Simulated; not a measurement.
Values are calculated unless marked as measured or tabulated.
Lr3+, configuration [Xe] 4f14 5d10 5f14 6s1.75 6p6 7p0.25 (fractional occupations, a model configuration).

Code: a radial shooting solver on a logarithmic mesh with Libxc functionals. Model: scalar-relativistic Kohn-Sham, PBE, spin-polarised, spherical densities, point nucleus; open shells are filled with parallel spins first (spin-orbit coupling, left out, can overturn this in heavy ions).

Energy parts (Ry):
part                        energy
total                  -75093.9830
kinetic                 94097.1007
electron-nucleus      -195262.1043
Hartree                 27235.0243
exchange-correlation    -1164.0037

Orbitals (lengths in bohr, moments of r in powers of bohr):
orbital,occ.,eigenvalue (Ry),<r>
1s up,1,-11346.67,0.01138
1s down,1,-11346.67,0.01138
2s up,1,-2221.727,0.04776
2s down,1,-2221.726,0.04776
2p up,3,-1753.300,0.04634
2p down,3,-1753.299,0.04634
3s up,1,-581.7635,0.1238
3s down,1,-581.7625,0.1238
3p up,3,-455.1638,0.1312
3p down,3,-455.1628,0.1312
3d up,5,-365.6313,0.1202
3d down,5,-365.6303,0.1202
4s up,1,-159.0503,0.2653
4s down,1,-159.0486,0.2653
4p up,3,-117.9930,0.2917
4p down,3,-117.9911,0.2917
4d up,5,-83.86445,0.3012
4d down,5,-83.86235,0.3012
4f up,7,-50.02455,0.2897
4f down,7,-50.02257,0.2897
5s up,1,-38.78702,0.5343
5s down,1,-38.78403,0.5343
5p up,3,-25.52947,0.6105
5p down,3,-25.52626,0.6104
5d up,5,-13.67698,0.7021
5d down,5,-13.67154,0.7019
5f up,7,-2.91600,0.9770
5f down,7,-2.90537,0.9762
6s up,1,-7.27983,1.166
6s down,0.75,-7.26371,1.166
6p up,3,-4.20151,1.476
6p down,3,-4.18700,1.477
7p up,0.25,-1.36198,3.614

The highest occupied level is 7p up at -18.531 eV. Spin moment in Bohr magnetons: 0.5. Summed over all electrons, <r^2> = 49.31 bohr^2, which gives a Langevin (diamagnetic) susceptibility term of -39.1 x 10^-6 cm^3/mol. The density falls to 0.001 e/bohr^3 at r = 3.47 bohr.

Run time: the calculation behind this took 0.52 s of wall time on one thread (processor not recorded).
